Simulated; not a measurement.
Species of one formula, C15H24N3O3Pr (triplet), each relaxed with PBE-D4/def2-SVP.

In the def2 sets Pr takes a core potential; there is no spin–orbit coupling. Correlated methods freeze 25 core orbitals; core or outer-core shells of Pr are correlated, in sets that lack core-valence functions. With an open 4f shell the SCF may have ended on a state above the lowest.

Other spin states weren't relaxed.

A: mer-Pr(acnac)3 (C₁₅H₂₄N₃O₃Pr)

B: fac-Pr(acnac)3 (C15H24N3O3Pr)

**Question.** Estimate their order by electronic energy at MP2/def2-SVP, counted from the lowest.

**Answer.** A (0.00) < B (0.00), in eV. Gaps under about 2 kJ/mol are ties within the noise of geometry and basis.

**Question.** Do the other levels pick the same lowest one?

**Answer.** All that were run do. Energies above each level's lowest (eV):

```
           level     A     B
     HF/def2-SVP  0.00  0.07
RPA@PBE/def2-SVP  0.00  0.00
    MP2/def2-SVP  0.00  0.00
```
Point groups (tolerance 0.1 Å): A not assigned, B not assigned. A and B have the same bonds, so they are conformers or stereoisomers.

Cost: 4 timed runs behind this (inputs of 46 atoms) needed 27 to 38 s of wall time each, on one NVIDIA H100 GPU, with 2 threads of AMD EPYC 7R13. The hosts and some GPUs were shared, so the times are rough. The program was a development build.
